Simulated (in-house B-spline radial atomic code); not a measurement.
RPA and G0W0 for Pa IX (Pa8+), [Xe] 4f14 5d10 6s2 6p3, highest spin, as one setting changes: the highest l of the empty states. Start: Hartree-Fock. A dash marks a level of low quasi-particle weight. Computed with a B-spline radial code for spherical atoms: all electrons, scalar-relativistic (spin-free one-electron X2C), finite nucleus, each spin shell either full or empty, empty states to the listed l with an (l + 1/2)⁻⁴ tail; G0W0 by contour deformation at full frequency.

Without the two-electron picture change, the correlation of inner shells comes somewhat too large for so heavy an element.

Spin-orbit coupling, left out, splits p levels strongly here.

| highest l of the empty states | RPA summed (Eh) | RPA extrapolated (Eh) | G0W0 level (eV) |
| --- | --- | --- | --- |
| 5 | -6.2072 | -7.3402 | 6p up -118.88 |
| 6 | -6.6285 | -7.352 | 6p up -118.88 |
| 7 | ? | ? | ? |
| 8 | -6.992 | -7.3064 | 6p up -118.86 |
| 9 | -7.0709 | -7.2841 | 6p up -118.86 |
| 10 | ? | ? | ? |
| 11 | -7.1517 | -7.258 | 6p up -118.86 |

Question: What belongs in the row for 7?

Answer: RPA summed (Eh): -6.8595; RPA extrapolated (Eh): -7.3317; G0W0 level (eV): 6p up -118.87.

Question: What belongs in the row for 10?

Answer: RPA summed (Eh): -7.12; RPA extrapolated (Eh): -7.2688; G0W0 level (eV): 6p up -118.86.

Time and hardware: 7 timed runs behind this took 9.6 to 17 s of wall time each (median 14 s), on one thread (processor not recorded).
